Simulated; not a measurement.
Several settings on one geometry of Au(NCMe)Br (C₂H₃AuBrN) (that of the charge 0 singlet, PBE-D4/def2-SVP). The program on 4 threads of Arm Neoverse V2 on a shared host; times are rough.

```xyz
8

Au   -0.009    0.016   -2.790
N    -0.004    0.011   -0.806
C     0.000    0.001    0.363
C     0.006   -0.010    1.812
H     0.270    0.994    2.203
H     0.747   -0.744    2.188
H    -0.996   -0.288    2.198
Br   -0.013    0.019   -5.167
```

Totals from different functionals, basis sets or treatments of relativity can't be compared as stabilities.

In the def2 sets Au takes a core potential; there is no spin–orbit coupling.

The spins typed aren't always the lowest for that charge.

Give the basis size and estimate the energy, ⟨S²⟩ and time of these runs.

```json
{"run": "1", "method": "RKS PBEsol/def2-mTZVPP", "charge": "0", "state": "singlet", "further keys": "scf: {omitted_lower_state_checks: [starts]}"}
{"run": "2", "method": "UKS revPBE0/def2-SVPD", "charge": "0", "state": "singlet", "further keys": "scf: {omitted_lower_state_checks: [starts]}"}
{"run": "3", "method": "UKS B3LYP5/def2-TZVP", "charge": "-1", "state": "doublet", "further keys": "scf: {omitted_lower_state_checks: [starts]}; forces asked"}
{"run": "4", "method": "RKS PBE0-D3(BJ)-ATM/def2-TZVP", "charge": "0", "state": "singlet", "further keys": "scf: {omitted_lower_state_checks: [starts]}; forces asked"}
```


```json
{"run": "1", "functions": "149", "energy (Eh)": "-2839.8830", "⟨S²⟩": "–", "wall time": "1.3 s"}
{"run": "2", "functions": "160", "energy (Eh)": "-2842.1089", "⟨S²⟩": "0.00", "wall time": "4.7 s"}
{"run": "3", "functions": "199", "energy (Eh)": "-2842.5400", "⟨S²⟩": "0.75", "wall time": "41 s"}
{"run": "4", "functions": "199", "energy (Eh)": "-2842.3184", "⟨S²⟩": "–", "wall time": "3.6 s"}
```

The highest occupied level of an anion often lies above zero with these methods, and sets without diffuse functions describe the outer electron poorly.
